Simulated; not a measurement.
Minus the highest occupied eigenvalue as an estimate of the ionisation energy, U80+ to U91+. The LB94 potential has the -1/r tail that LDA and GGA lack but no energy functional. Method: Dirac Kohn-Sham, LB94 model potential, spin-unpolarised, spherical densities, finite nucleus; open shells fill j = l - 1/2 first; Fermi nuclear charge, rms radius 5.8571 fm; computed with a radial shooting solver on a logarithmic mesh with Libxc functionals.

[
 {"species": "U80+", "configuration": "[Ne] 3s2", "HOMO": "3s1/2", "-e(HOMO) (eV)": "12039.1", "<r> (bohr)": "0.136", "IE, NIST (eV)": "11990", "kind": "theory"},
 {"species": "U81+", "configuration": "[Ne] 3s1", "HOMO": "3s1/2", "-e(HOMO) (eV)": "12213.1", "<r> (bohr)": "0.136", "IE, NIST (eV)": "12160", "kind": "theory"},
 {"species": "U82+", "configuration": "[Ne]", "HOMO": "2p3/2", "-e(HOMO) (eV)": "25246", "<r> (bohr)": "0.0549", "IE, NIST (eV)": "25260", "kind": "theory"},
 {"species": "U83+", "configuration": "[He] 2s2 2p5", "HOMO": "2p3/2", "-e(HOMO) (eV)": "25679", "<r> (bohr)": "0.0546", "IE, NIST (eV)": "25680", "kind": "theory"},
 {"species": "U84+", "configuration": "[He] 2s2 2p4", "HOMO": "2p3/2", "-e(HOMO) (eV)": "26114", "<r> (bohr)": "0.0543", "IE, NIST (eV)": "26150", "kind": "theory"},
 {"species": "U85+", "configuration": "[He] 2s2 2p3", "HOMO": "2p3/2", "-e(HOMO) (eV)": "26552", "<r> (bohr)": "0.0541", "IE, NIST (eV)": "26590", "kind": "theory"},
 {"species": "U86+", "configuration": "[He] 2s2 2p2", "HOMO": "2p1/2", "-e(HOMO) (eV)": "31134", "<r> (bohr)": "0.0442", "IE, NIST (eV)": "31060", "kind": "theory"},
 {"species": "U87+", "configuration": "[He] 2s2 2p1", "HOMO": "2p1/2", "-e(HOMO) (eV)": "31670", "<r> (bohr)": "0.0439", "IE, NIST (eV)": "31640", "kind": "theory"},
 {"species": "U88+", "configuration": "[He] 2s2", "HOMO": "2s1/2", "-e(HOMO) (eV)": "32463", "<r> (bohr)": "0.0545", "IE, NIST (eV)": "32400", "kind": "theory"},
 {"species": "U89+", "configuration": "[He] 2s1", "HOMO": "2s1/2", "-e(HOMO) (eV)": "32888", "<r> (bohr)": "0.0543", "IE, NIST (eV)": "32837", "kind": "theory"},
 {"species": "U90+", "configuration": "[He]", "HOMO": "1s1/2", "-e(HOMO) (eV)": "129957", "<r> (bohr)": "0.0136", "IE, NIST (eV)": "129570", "kind": "theory"},
 {"species": "U91+", "configuration": "1s1", "HOMO": "1s1/2", "-e(HOMO) (eV)": "131644", "<r> (bohr)": "0.0135", "IE, NIST (eV)": "131816.2", "kind": "theory"}
]

Reference values: NIST Atomic Spectra Database (exp. = measured, semi-emp. = semi-empirical, theory = theoretical value adopted there). Spin polarisation and multiplet splitting are left out.

Beside tabulated values, note that spin-unpolarised runs miss the spin-polarisation part of the exchange energy of open shells.

Cost: 12 timed runs behind this took 0.03 to 0.09 s of wall time each (median 0.07 s), on one thread (processor not recorded).
